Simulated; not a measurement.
Values are calculated unless marked as measured or tabulated.
Question: Species: Sg2+. Configuration: [Rn] 5f14 6d3 7s1 (the NIST ground configuration). Code: a radial shooting solver on a logarithmic mesh with Libxc functionals. Model: scalar-relativistic Kohn-Sham, SCAN, spin-unpolarised, spherical densities, finite nucleus; meta-GGA in the generalised Kohn-Sham scheme; Fermi nuclear charge, rms radius 5.97 fm (estimated from 0.836 A^(1/3) + 0.57 fm). Some entries of the table are withheld. Estimate them.

orbital,occ.,eigenvalue (Ry),<r^2> (bohr^2),<r> (bohr)
1s,2,-12192.08,0.0001702,0.01087
2s,2,-2420.935,0.002490,(1)
2p,6,-1886.851,(2),0.04465
3s,2,-640.5274,0.01607,0.1183
3p,6,-496.3548,0.01852,0.1262
3d,10,-397.9564,0.01571,0.1160
4s,2,-178.3782,0.07221,0.2530
4p,6,-131.5128,0.08853,0.2793
4d,10,-93.84087,0.09563,0.2885
4f,14,-57.36325,0.08827,0.2763
5s,2,(3),0.2870,0.5069
5p,6,-29.07165,0.3757,0.5789
5d,10,-15.73021,0.4937,0.6600
6s,2,-7.93150,1.319,1.087
6p,6,-4.29613,2.121,1.375
5f,14,-3.53100,0.8776,0.8602
7s,1,-1.61367,7.697,2.625
6d,3,-1.50396,4.762,2.036

Answer: 
(1) 2s <r> (bohr): 0.04556
(2) 2p <r^2> (bohr^2): 0.002455
(3) 5s eigenvalue (Ry): -44.31129

Time and hardware: the run behind this took 0.18 s of wall time on one thread (processor not recorded).
